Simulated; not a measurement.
Values are calculated unless marked as measured or tabulated.
The mean radii <r> (bohr) of the occupied orbitals of an atom or ion are listed with their occupations. Level of theory: non-relativistic Kohn-Sham, exchange-only B88, spin-polarised, spherical densities, point nucleus (a radial shooting solver on a logarithmic mesh with Libxc functionals).

orbital  occ.      <r>
1s up       1  0.01467
1s down     1  0.01467
2s up       1  0.06113
2s down     1  0.06113
2p up       3  0.05148
2p down     3  0.05148
3s up       1   0.1509
3s down     1   0.1509
3p up       3   0.1427
3p down     3   0.1427
3d up       5   0.1230
3d down     5   0.1230
4s up       1   0.3156
4s down     1   0.3156
4p up       3   0.3132
4p down     3   0.3132
4d up       5   0.3057
4d down     5   0.3057
4f up       7   0.2858
4f down     7   0.2858
5s up       1   0.6327
5s down     1   0.6327
5p up       3   0.6532
5p down     3   0.6532
5d up       5   0.7070
5d down     5   0.7070
6s up       1    1.438
6s down     1    1.435
6p up       3    1.614
6p down     3    1.605
5f up       7   0.9217
5f down     7   0.9207
7s up       1    3.562

Name the element and its charge. Open shells, if any, are filled with parallel spins first.

Answer. Z = 103, lawrencium, charge +2: Lr2+ in [Rn] 5f14 7s1. The 1s radius gives Z: for a bare nucleus <r> = 1.5/Z, 0.01456 bohr for Z = 103, and screening makes it slightly larger (0.01467 here). The occupations add up to 101, and the charge is Z minus that.

Timing: the calculation behind this took 0.33 s of wall time on one thread of Arm Neoverse V2. The host was shared with other jobs.
